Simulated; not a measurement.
**Ligand exchange: C4H11N + InH2(OH) → C4H10O + InH2(NH2)**

Gas-phase species: C4H11N (tert-butylamine) `CC(C)(C)N`, singlet; InH2(OH), singlet; C4H10O (tert-butanol) `CC(C)(C)O`, singlet; InH2(NH2), singlet. The partners trade NH2 for OH: C–NH2 and In–OH bonds give way to C–OH and In–NH2.

Shapes, held fixed at every level: PBE0-D4/def2-TZVP. Flexible molecules stand in one conformer, not always the lowest. Programs: an electronic-structure code. Electronic energies: no zero-point or thermal term.

| level | kind | ΔE (kJ/mol) | less CCSD(T)/def2-TZVPP |
| --- | --- | --- | --- |
| PBE-D4/def2-TZVPP | GGA | +23.1 | +1.5 |
| r2SCAN-D4/def2-TZVPP | meta-GGA | +21.5 | -0.1 |
| B3LYP-D4/def2-TZVPP | global hybrid | +21.6 | 0.0 |
| BHLYP-D4/def2-TZVPP | global hybrid | +19.0 | -2.6 |
| B2PLYP/def2-TZVPP | double hybrid | +21.6 | 0.0 |
| CCSD/def2-SVP | coupled cluster or CI | +21.0 | -0.6 |
| CCSD/def2-TZVPP | coupled cluster or CI | +20.5 | -1.1 |
| CCSD(T)/def2-TZVPP | coupled cluster or CI | +21.6 | 0.0 |

The highest level, CCSD(T)/def2-TZVPP, gives ΔE = +21.6 kJ/mol; the levels span +19.0 to +23.1. The column of differences is taken from that level and isn't an error. No measured value is set beside it here. For atoms past krypton def2 sets carry core potentials with scalar relativity. Outer-core shells of In are correlated, in sets that cover them unevenly.

Run times: 31 timed runs behind this (inputs of 5 to 16 atoms) needed 0.96 s to 17 min of wall time each (median 6 s), on 2 to 4 threads of AMD EPYC 7R13 or Arm Neoverse V1 (where recorded). For example: PBE-D4/def2-TZVPP single point (4 runs), 1 to 4.4 s each; CCSD(T)/def2-TZVPP single point (4 runs), 9 s to 17 min each. Each time covers all that its run computed. Some hosts were shared, so the times are rough. The program was a development build.
